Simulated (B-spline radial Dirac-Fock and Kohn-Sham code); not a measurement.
The computed values come from a radial finite-basis atomic code: Dirac-Fock ΔSCF + Breit + QED. Free atoms and ions in their tabulated ground configurations, energies from the vacuum level.

Question: Order these levels by binding energy, lowest first.
A. No⁺ 4f7/2
B. Ac³⁺ 4d5/2
C. Ru³⁺ 3d3/2
D. Ru⁴⁺ 3s
E. At⁶⁺ 4d5/2
F. La⁵⁺ 4p1/2

Answer: F (289.6 eV), C (331.3 eV), E (584.9 eV), A (636.7 eV), D (654.2 eV), B (676.1 eV).
